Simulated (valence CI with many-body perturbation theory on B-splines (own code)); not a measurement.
# Sensitivity of CI+MBPT for In¹⁸⁺

Calculated by valence CI with perturbative core correlation (CI+MBPT): three valence electrons over a frozen Dirac-Fock core [Ar] 3d10, a basis of 6 s, 6 p, 5 d, 3 f, 1 g functions for each j, with the one-electron correlation potential Σ1 (screened to all orders), the two-electron term Σ2, the three-electron term Σ3, Breit, model QED; selected single and double excitations, second order for the rest, scaled by the run's own slope (own B-spline code, finite nucleus).

No measured levels were compared; by estimate levels hold to about 250 cm⁻¹ or 0.2 % of their energy and the worst to 1 %, as in measured heavy ions of charge 2 to 7; those with d or f electrons hold less well.

The reference run has the lowest level 4s2.4p 2P°_1/2 and an ionisation energy of 493.641 eV. Its largest variational space holds 3087 state functions.

Names give the largest LS component (configuration and term), which can be under half, so a name can repeat, a term be missing and a line seem to break the LS rules; names also repeat where a configuration has a term twice. Letters in brackets count levels of one name in rising energy.

Changed runs:
A. logarithmic knot step 0.27 → 0.2; averaging of valence orbitals over low configurations on → off
B. factor on the speed of light 1 → 100; QED terms on → off
C. core polarisation of operators on → off
D. Davidson iteration limit 60 → 3 (bad on purpose)

Excitation energies of the reference run in cm⁻¹, and shifts in cm⁻¹:

| Level | Reference | A | B | C | D |
| --- | --- | --- | --- | --- | --- |
| 4s2.4p 2P°_3/2 | 78187 | +1.8 | -78180 | 0 | 0 |
| 4s.4p2 4P_1/2 | 311794 | +6.4 | -52728 | 0 | 0 |
| 4s.4p2 4P_3/2 | 357872 | +9.5 | -98803 | 0 | 0 |
| 4s.4p2 4P_5/2 | 383498 | +8.1 | -124425 | 0 | 0 |
| 4s.4p2 2D_3/2 | 433216 | +3.8 | -110155 | 0 | 0 |
| 4s.4p2 2D_5/2 | 465595 | +6.8 | -142535 | 0 | 0 |
| 4s.4p2 2P_1/2 | 467602 | -2.1 |  | 0 | 0 |
| 4s.4p2 2S_1/2 | 545421 | -1.4 |  | 0 | 0 |
| 4s.4p2 2P_3/2 | 553454 | +0.1 | -153636 | 0 | 0 |
| 4s2.4d 2D_3/2 | 675805 | +5.6 | -88319 | 0 | 0 |
| 4s2.4d 2D_5/2 | 689257 | +6.1 | -101769 | 0 | 0 |
| 4p3 4S°_3/2 [a] | 776179 | +5.8 | -140879 | 0 | 0 |
| Ionisation energy (eV) | 493.641 | +0.0017 | -10.945 | 0 | 0 |

A blank means that the level has no clear partner in that run.

No effect on these energies: C.

Run D: The Davidson iterations stopped at their limit.

Timing: 5 timed runs behind this (1 unconverged or failed) lasted 46 to 69 s of wall time each (median 58 s), on one thread of Intel Xeon Platinum 8175M (Skylake/Cascade Lake). The hosts were shared, so the times are rough.
